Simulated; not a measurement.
The numbers below are computed, except where a source is named.
All-electron atom: Ru IV in [Kr] 4d5. Level of theory: scalar-relativistic Kohn-Sham, PBE, spin-polarised, spherical densities, finite nucleus; open shells are filled with parallel spins first (spin-orbit coupling, left out, can overturn this in heavy ions); Fermi nuclear charge, rms radius 4.4809 fm (a radial shooting solver on a logarithmic mesh with Libxc functionals).

Normalised radial functions P(r) = r R(r), r in bohr:

```
   r/bohr * 4s down, o 4d up (the largest magnitude, 1.13, reaches the edge; | marks zero, & curves that meet)
 0.002218                             o *
 0.002888                             o *
 0.003791                             o  *
 0.004936                             o   *
 0.006428                             o   *
 0.008437                             o    *
  0.01099                             o     *
  0.01431                             o     *
  0.01863                             o     *
  0.02445                             o    *
  0.03184                             o  *
  0.04146                             *o
  0.05398                         *   |o
  0.07085                     *       | o
  0.09226                   *         |   o
   0.1201                    *        |     o
   0.1564                          *  |       o
   0.2053                             |      *  o
   0.2674                             |         o   *
   0.3482                             |       o     *
    0.457                             | o*
    0.595                *     o      |
   0.7748   *          o              |
    1.009  *     o                    |
    1.324        o *                  |
    1.724            o       *        |
    2.245                  o       *  |
    2.924                        o   *|
    3.838                           o *
    4.997                             &
```

4s down: eigenvalue -108.63 eV, 3 radial nodes at r = 0.0422, 0.170, 0.480 bohr, <r> = 1.01 bohr, 90 % of the charge inside 1.46 bohr. 4d up: eigenvalue -38.901 eV, 1 radial node at r = 0.482 bohr, <r> = 1.43 bohr, 90 % of the charge inside 2.20 bohr.

Cost: the calculation behind this took 0.23 s (wall time) on one thread (processor not recorded).
